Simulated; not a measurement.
# Nudged elastic band run: C$_{2}$H$_{8}$OSiTe

The input (input.yaml):

```yaml
crystal:
  periodic: [false, false, false]
  atoms:
    - { symbol: C, position_ang: [-0.685353, 0.353104, 1.352255] }
    - { symbol: C, position_ang: [0.299831, -0.54662, 0.618662] }
    - { symbol: O, position_ang: [1.611288, -0.159395, 1.01598] }
    - { symbol: Si, position_ang: [0.118936, -0.518338, -1.295883] }
    - { symbol: Te, position_ang: [0.284118, 1.769258, -2.368968] }
    - { symbol: H, position_ang: [-1.727184, 0.073759, 1.12732] }
    - { symbol: H, position_ang: [-0.534098, 1.407132, 1.070078] }
    - { symbol: H, position_ang: [-0.529395, 0.269638, 2.439978] }
    - { symbol: H, position_ang: [0.095924, -1.60001, 0.916958] }
    - { symbol: H, position_ang: [2.24823, -0.779741, 0.637839] }
    - { symbol: H, position_ang: [-1.154719, -1.180244, -1.710967] }
    - { symbol: H, position_ang: [1.27444, -1.276349, -1.865889] }
    - { symbol: H, position_ang: [-1.28162, 2.153007, -1.922562] }
basis:
  gaussian: { orbitals: def2-SVP }
hamiltonian:
  xc: b3lyp
neb:
  order_check: false
  images: 7
  f_tol: 0.05
  max_iterations: 31
  final_atoms:
    - { symbol: C, position_ang: [-0.92403039, 0.03614643, 1.49757492] }
    - { symbol: C, position_ang: [0.03447153, -0.63658694, 0.56520807] }
    - { symbol: O, position_ang: [1.42258925, 0.1069625, 0.72642469] }
    - { symbol: Si, position_ang: [-0.20739611, -0.87351924, -1.2059409] }
    - { symbol: Te, position_ang: [0.81268566, 1.3179977, -2.38434015] }
    - { symbol: H, position_ang: [-1.92292265, -0.395239, 1.31237179] }
    - { symbol: H, position_ang: [-1.0208562, 1.13767672, 1.37638576] }
    - { symbol: H, position_ang: [-0.69755637, -0.15688035, 2.56315732] }
    - { symbol: H, position_ang: [1.58884717, 0.70524041, -0.08465852] }
    - { symbol: H, position_ang: [2.12947258, -0.55759057, 0.75784228] }
    - { symbol: H, position_ang: [-1.60994729, -1.20061568, -1.59207814] }
    - { symbol: H, position_ang: [0.73187122, -1.83102317, -1.86377868] }
    - { symbol: H, position_ang: [-0.31683041, 2.31263219, -1.65336745] }
  initial_path:
    images:
      - { positions_ang: [[-0.685353, 0.353104, 1.352255], [0.299831, -0.54662, 0.618662], [1.611288, -0.159395, 1.01598], [0.118936, -0.518338, -1.295883], [0.284118, 1.769258, -2.368968], [-1.727184, 0.073759, 1.12732], [-0.534098, 1.407132, 1.070078], [-0.529395, 0.269638, 2.439978], [0.095924, -1.60001, 0.916958], [2.24823, -0.779741, 0.637839], [-1.154719, -1.180244, -1.710967], [1.27444, -1.276349, -1.865889], [-1.28162, 2.153007, -1.922562]] }
      - { positions_ang: [[-0.70169718, 0.30049355, 1.30992217], [0.29261185, -0.57247451, 0.5846665], [1.58567055, -0.15797736, 0.96610937], [0.12272099, -0.53435737, -1.31835879], [0.32081191, 1.75486262, -2.33961954], [-1.74785292, 0.01448503, 1.07079748], [-0.57072553, 1.37017398, 1.02455457], [-0.55743748, 0.23424839, 2.3973172], [0.24595754, -1.35267862, 1.10741161], [2.23532317, -0.80220401, 0.6354244], [-1.1927439, -1.14424844, -1.71252885], [1.22103119, -1.32849045, -1.89645897], [-1.2332722, 2.1833682, -1.81443614]] }
      - { positions_ang: [[-0.71804135, 0.24788309, 1.26758933], [0.28539269, -0.59832903, 0.55067101], [1.5600531, -0.15655972, 0.91623874], [0.12650598, -0.55037675, -1.34083459], [0.35750582, 1.74046725, -2.31027109], [-1.76852184, -0.04478895, 1.01427496], [-0.60735306, 1.33321596, 0.97903114], [-0.58547995, 0.19885877, 2.3546564], [0.39599108, -1.10534725, 1.29786522], [2.22241635, -0.82466701, 0.6330098], [-1.2307688, -1.10825288, -1.71409069], [1.16762238, -1.3806319, -1.92702894], [-1.1849244, 2.2137294, -1.70631029]] }
      - { positions_ang: [[-0.73438553, 0.19527264, 1.2252565], [0.27817354, -0.62418354, 0.51667551], [1.53443564, -0.15514208, 0.86636811], [0.13029097, -0.56639612, -1.36331038], [0.39419974, 1.72607187, -2.28092263], [-1.78919076, -0.10406292, 0.95775245], [-0.64398059, 1.29625795, 0.93350772], [-0.61352243, 0.16346916, 2.31199559], [0.54602462, -0.85801587, 1.48831883], [2.20950952, -0.84713002, 0.63059519], [-1.2687937, -1.07225731, -1.71565254], [1.11421357, -1.43277334, -1.95759891], [-1.1365766, 2.2440906, -1.59818443]] }
      - { positions_ang: [[-0.7507297, 0.14266219, 1.18292366], [0.27095438, -0.65003806, 0.48268002], [1.50881819, -0.15372444, 0.81649748], [0.13407596, -0.5824155, -1.38578618], [0.43089365, 1.71167649, -2.25157417], [-1.80985968, -0.16333689, 0.90122993], [-0.68060811, 1.25929993, 0.88798429], [-0.64156491, 0.12807954, 2.26933479], [0.69605816, -0.61068449, 1.67877244], [2.19660269, -0.86959303, 0.62818059], [-1.3068186, -1.03626175, -1.71721439], [1.06080476, -1.48491479, -1.98816888], [-1.0882288, 2.2744518, -1.49005857]] }
      - { positions_ang: [[-0.79405487, 0.11603325, 1.26158648], [0.21183367, -0.64667528, 0.50331203], [1.48726096, -0.08855271, 0.79397928], [0.04870794, -0.65519144, -1.34082486], [0.52634165, 1.61325679, -2.28476567], [-1.83812542, -0.22131242, 1.00401539], [-0.76567014, 1.22889413, 1.01008466], [-0.65556277, 0.05683957, 2.34279042], [0.91925541, -0.28170327, 1.2379147], [2.17982016, -0.79159242, 0.66059601], [-1.38260077, -1.07735023, -1.68593033], [0.97857138, -1.57144189, -1.95707133], [-0.8953792, 2.2839969, -1.53088579]] }
      - { positions_ang: [[-0.83738005, 0.08940431, 1.34024929], [0.15271296, -0.6433125, 0.52394405], [1.46570372, -0.02338097, 0.77146109], [-0.03666008, -0.72796737, -1.29586354], [0.62178965, 1.5148371, -2.31795716], [-1.86639117, -0.27928795, 1.10680086], [-0.85073216, 1.19848833, 1.13218502], [-0.66956064, -0.0144004, 2.41624606], [1.14245267, 0.04727796, 0.79705696], [2.16303764, -0.7135918, 0.69301143], [-1.45838294, -1.11843871, -1.65464626], [0.89633799, -1.65796898, -1.92597378], [-0.7025296, 2.29354199, -1.57171301]] }
      - { positions_ang: [[-0.88070522, 0.06277537, 1.4189121], [0.09359224, -0.63994972, 0.54457606], [1.44414649, 0.04179076, 0.74894289], [-0.12202809, -0.80074331, -1.25090222], [0.71723766, 1.4164174, -2.35114865], [-1.89465691, -0.33726347, 1.20958633], [-0.93579418, 1.16808253, 1.25428539], [-0.6835585, -0.08564037, 2.48970169], [1.36564992, 0.37625918, 0.35619922], [2.14625511, -0.63559119, 0.72542685], [-1.53416511, -1.1595272, -1.6233622], [0.81410461, -1.74449608, -1.89487623], [-0.50968001, 2.30308709, -1.61254023]] }
      - { positions_ang: [[-0.92403039, 0.03614643, 1.49757492], [0.03447153, -0.63658694, 0.56520807], [1.42258925, 0.1069625, 0.72642469], [-0.20739611, -0.87351924, -1.2059409], [0.81268566, 1.3179977, -2.38434015], [-1.92292265, -0.395239, 1.31237179], [-1.0208562, 1.13767672, 1.37638576], [-0.69755637, -0.15688035, 2.56315732], [1.58884717, 0.70524041, -0.08465852], [2.12947258, -0.55759057, 0.75784228], [-1.60994729, -1.20061568, -1.59207814], [0.73187122, -1.83102317, -1.86377868], [-0.31683041, 2.31263219, -1.65336745]] }
```

Launched with:

```bash
$ dft run input.yaml --threads 2 --pin off --max-ram 3072MiB --backend cpu --events-out ev --progress --plain --runs-dir out
```

Output, in part (warnings, iteration lines):

```
NEB end point (image 0): max|allowed force component| = 1.823e-2 eV/Å (the criterion of neb.relax_end_points is 1.000e-2)
NEB end point (image 8): max|allowed force component| = 1.211e-2 eV/Å (the criterion of neb.relax_end_points is 1.000e-2)
NEB iter   1: max|band force component| = 5.997e2 eV/Å  barrier→ = 87.2415 eV  barrier← = 84.2971 eV  Δτ_max = 0.2000 Å  (257 SCF iters)
NEB iter   2: max|band force component| = 3.911e1 eV/Å  barrier→ = 11.6621 eV  barrier← = 8.7177 eV  Δτ_max = 0.2000 Å  (226 SCF iters)
NEB iter   3: max|band force component| = 3.113e1 eV/Å  barrier→ = 9.1243 eV  barrier← = 6.1800 eV  Δτ_max = 0.2000 Å  (218 SCF iters)
NEB iter   4: max|band force component| = 1.666e1 eV/Å  barrier→ = 6.5423 eV  barrier← = 3.5980 eV  Δτ_max = 0.2000 Å  (217 SCF iters)
NEB iter   5: max|band force component| = 8.895e0 eV/Å  barrier→ = 5.2527 eV  barrier← = 2.3083 eV  Δτ_max = 0.2000 Å  (217 SCF iters)
NEB iter   6: max|band force component| = 1.375e1 eV/Å  barrier→ = 6.1626 eV  barrier← = 3.2182 eV  Δτ_max = 0.1002 Å  (230 SCF iters)
NEB iter   7: max|band force component| = 5.385e0 eV/Å  barrier→ = 5.0777 eV  barrier← = 2.1334 eV  Δτ_max = 0.2000 Å  (221 SCF iters)
NEB iter   8: max|band force component| = 3.941e0 eV/Å  barrier→ = 4.5160 eV  barrier← = 1.5717 eV  Δτ_max = 0.2000 Å  (228 SCF iters)
NEB iter   9: max|band force component| = 3.509e0 eV/Å  barrier→ = 5.2058 eV  barrier← = 2.2614 eV  Δτ_max = 0.2000 Å  (223 SCF iters)
NEB iter  10: max|band force component| = 1.967e0 eV/Å  barrier→ = 4.7168 eV  barrier← = 1.7725 eV  Δτ_max = 0.1970 Å  (222 SCF iters)
NEB iter  11: max|band force component| = 4.829e0 eV/Å  barrier→ = 4.5772 eV  barrier← = 1.6328 eV  Δτ_max = 0.1008 Å  (221 SCF iters)
NEB iter  12: max|band force component| = 1.607e0 eV/Å  barrier→ = 4.1179 eV  barrier← = 1.1736 eV  Δτ_max = 0.2000 Å  (218 SCF iters)
NEB iter  13: max|band force component| = 9.428e-1 eV/Å  barrier→ = 3.6966 eV  barrier← = 0.7523 eV  Δτ_max = 0.2000 Å  (215 SCF iters)
NEB iter  14: max|band force component| = 1.858e0 eV/Å  barrier→ = 3.8213 eV  barrier← = 0.8770 eV  Δτ_max = 0.1029 Å  (216 SCF iters)
NEB iter  15: max|band force component| = 9.499e-1 eV/Å  barrier→ = 3.7854 eV  barrier← = 0.8410 eV  Δτ_max = 0.2000 Å  (223 SCF iters)
NEB iter  16: max|band force component| = 8.639e-1 eV/Å  barrier→ = 3.7814 eV  barrier← = 0.8370 eV  Δτ_max = 0.1002 Å  (226 SCF iters)
NEB iter  17: max|band force component| = 1.493e0 eV/Å  barrier→ = 3.7221 eV  barrier← = 0.7778 eV  Δτ_max = 0.0506 Å  (222 SCF iters)
NEB iter  18: max|band force component| = 1.196e0 eV/Å  barrier→ = 3.6433 eV  barrier← = 0.6990 eV  Δτ_max = 0.0504 Å  (225 SCF iters)
NEB iter  19: max|band force component| = 6.849e-1 eV/Å  barrier→ = 3.5619 eV  barrier← = 0.6176 eV  Δτ_max = 0.1050 Å  (224 SCF iters)
NEB iter  20: max|band force component| = 1.153e0 eV/Å  barrier→ = 3.5007 eV  barrier← = 0.5564 eV  Δτ_max = 0.0500 Å  (218 SCF iters)
NEB iter  21: max|band force component| = 4.777e-1 eV/Å  barrier→ = 3.4678 eV  barrier← = 0.5235 eV  CI = image 6  Δτ_max = 0.0992 Å  (224 SCF iters)
NEB iter  22: max|band force component| = 2.518e-1 eV/Å  barrier→ = 3.4655 eV  barrier← = 0.5212 eV  CI = image 6  Δτ_max = 0.0502 Å  (223 SCF iters)
NEB iter  23: max|band force component| = 2.402e-1 eV/Å  barrier→ = 3.4524 eV  barrier← = 0.5081 eV  CI = image 6  Δτ_max = 0.0499 Å  (226 SCF iters)
NEB iter  24: max|band force component| = 2.640e-1 eV/Å  barrier→ = 3.4371 eV  barrier← = 0.4927 eV  CI = image 6  Δτ_max = 0.0498 Å  (224 SCF iters)
NEB iter  25: max|band force component| = 2.929e-1 eV/Å  barrier→ = 3.4330 eV  barrier← = 0.4887 eV  CI = image 6  Δτ_max = 0.0991 Å  (222 SCF iters)
NEB iter  26: max|band force component| = 2.452e-1 eV/Å  barrier→ = 3.4067 eV  barrier← = 0.4623 eV  CI = image 6  Δτ_max = 0.2000 Å  (223 SCF iters)
NEB iter  27: max|band force component| = 3.774e-1 eV/Å  barrier→ = 3.4317 eV  barrier← = 0.4873 eV  CI = image 6  Δτ_max = 0.1003 Å  (220 SCF iters)
NEB iter  28: max|band force component| = 3.369e-1 eV/Å  barrier→ = 3.3968 eV  barrier← = 0.4525 eV  CI = image 6  Δτ_max = 0.1938 Å  (215 SCF iters)
NEB iter  29: max|band force component| = 2.572e-1 eV/Å  barrier→ = 3.3448 eV  barrier← = 0.4005 eV  CI = image 6  Δτ_max = 0.2000 Å  (223 SCF iters)
NEB iter  30: max|band force component| = 3.790e-1 eV/Å  barrier→ = 3.3592 eV  barrier← = 0.4149 eV  CI = image 6  Δτ_max = 0.1028 Å  (219 SCF iters)
NEB iter  31: max|band force component| = 5.465e-1 eV/Å  barrier→ = 3.3452 eV  barrier← = 0.4009 eV  CI = image 6  Δτ_max = 0.0505 Å  (219 SCF iters)
Error: NEB band did not converge after 31 iterations: max|band force component| = 5.46e-1 eV/Å (threshold 5.0e-2); raise `neb.max_iterations` in a new run, which can start from the last band evaluated (`neb.initial_path`, with `crystal.atoms` and `neb.final_atoms` set to its first and last images), …
```

The run ended unconverged. The band didn't meet its force threshold, so its energies are provisional: the largest band force was still 0.55 eV/Å, and over the last iterations the top moved between 3.34 and 3.36 eV. The orbitals stay closed-shell, which can raise the energy where a bond breaks towards radicals; this wasn't checked here.

Final band (atoms are numbered from 1 in the order of the input):

```tsv
image	path coordinate (Å)	energy (kJ/mol)	C2–H9 (Å)	O3–H9 (Å)
0	0.00	0.0	1.11	2.09
1	1.21	81.9	1.13	1.81
2	2.42	312.6	2.10	0.97
3	3.61	314.5	2.22	0.97
4	4.79	312.3	2.32	0.97
5	5.96	307.4	2.30	0.98
6	7.13	322.8	2.45	0.96
7	8.50	297.6	2.26	0.99
8	9.87	284.1	2.15	1.02
```

The run took 18 min on 2 threads of Arm Neoverse V2 (shared host), peak memory 0.37 GiB.
